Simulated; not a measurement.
The plutonium ion Pu3+, configuration [Rn] 5f5.

Method: scalar-relativistic Kohn-Sham, PBE, spin-polarised, spherical densities, finite nucleus; open shells are filled with parallel spins first (spin-orbit coupling, left out, can overturn this in heavy ions); Fermi nuclear charge, rms radius 5.8948 fm; computed with a radial shooting solver on a logarithmic mesh with Libxc functionals.

Energy parts (hartree):
| part | energy |
|---|---|
| total | -29547.8310 |
| kinetic | 35016.3657 |
| electron-nucleus | -74954.8927 |
| Hartree | 10880.5896 |
| exchange-correlation | -489.8936 |

Orbitals (lengths in bohr, moments of r in powers of bohr; r(90%) holds 90 % of the orbital's charge):
| orbital | occ. | eigenvalue (hartree) | <r> | <r^4> | <1/r> | r(90%) |
|---|---|---|---|---|---|---|
| 1s up | 1 | -4490.832 | 0.01323 | 1.747e-07 | 127.4 | 0.0245 |
| 1s down | 1 | -4490.832 | 0.01323 | 1.747e-07 | 127.4 | 0.0245 |
| 2s up | 1 | -847.5035 | 0.05549 | 0.00002367 | 30.06 | 0.0868 |
| 2s down | 1 | -847.5031 | 0.05549 | 0.00002367 | 30.06 | 0.0868 |
| 2p up | 3 | -699.4439 | 0.05199 | 0.00002199 | 24.83 | 0.0851 |
| 2p down | 3 | -699.4435 | 0.05199 | 0.00002199 | 24.83 | 0.0851 |
| 3s up | 1 | -216.2101 | 0.1432 | 0.0008334 | 11.06 | 0.210 |
| 3s down | 1 | -216.1909 | 0.1432 | 0.0008333 | 11.06 | 0.210 |
| 3p up | 3 | -175.3002 | 0.1479 | 0.001009 | 9.597 | 0.221 |
| 3p down | 3 | -175.2801 | 0.1479 | 0.001009 | 9.598 | 0.221 |
| 3d up | 5 | -140.8401 | 0.1347 | 0.0007813 | 8.882 | 0.208 |
| 3d down | 5 | -140.8244 | 0.1347 | 0.0007811 | 8.882 | 0.208 |
| 4s up | 1 | -56.49432 | 0.3094 | 0.01665 | 4.836 | 0.442 |
| 4s down | 1 | -56.48191 | 0.3094 | 0.01665 | 4.836 | 0.442 |
| 4p up | 3 | -43.13241 | 0.3340 | 0.02334 | 4.234 | 0.482 |
| 4p down | 3 | -43.12219 | 0.3340 | 0.02333 | 4.233 | 0.482 |
| 4d up | 5 | -30.04726 | 0.3462 | 0.02914 | 3.824 | 0.512 |
| 4d down | 5 | -30.03600 | 0.3462 | 0.02911 | 3.824 | 0.511 |
| 4f up | 7 | -16.33012 | 0.3404 | 0.03244 | 3.483 | 0.526 |
| 4f down | 7 | -16.31181 | 0.3404 | 0.03234 | 3.484 | 0.526 |
| 5s up | 1 | -13.41369 | 0.6401 | 0.2931 | 2.194 | 0.902 |
| 5s down | 1 | -13.35103 | 0.6387 | 0.2904 | 2.201 | 0.900 |
| 5p up | 3 | -9.24483 | 0.7214 | 0.4856 | 1.888 | 1.03 |
| 5p down | 3 | -9.16144 | 0.7194 | 0.4804 | 1.895 | 1.02 |
| 5d up | 5 | -4.94730 | 0.8427 | 0.9781 | 1.572 | 1.22 |
| 5d down | 5 | -4.84347 | 0.8401 | 0.9701 | 1.579 | 1.22 |
| 5f up | 5 | -1.08424 | 1.281 | 7.741 | 1.030 | 2.03 |
| 5f down | 0 | -0.97750 | 1.312 | 9.074 | 1.015 | 2.11 |
| 6s up | 1 | -2.80697 | 1.396 | 6.708 | 0.9459 | 1.98 |
| 6s down | 1 | -2.70170 | 1.407 | 6.964 | 0.9370 | 2.00 |
| 6p up | 3 | -1.78604 | 1.702 | 15.35 | 0.7584 | 2.44 |
| 6p down | 3 | -1.70576 | 1.727 | 16.38 | 0.7452 | 2.48 |

The highest occupied level is 5f up at -29.504 eV. Summed over all electrons, <r^2> = 51.15 bohr^2, which gives a Langevin (diamagnetic) susceptibility term of -40.5 x 10^-6 cm^3/mol. Spin moment in Bohr magnetons: 5.

The calculation behind this took 0.43 s (wall time) on one thread (processor not recorded).
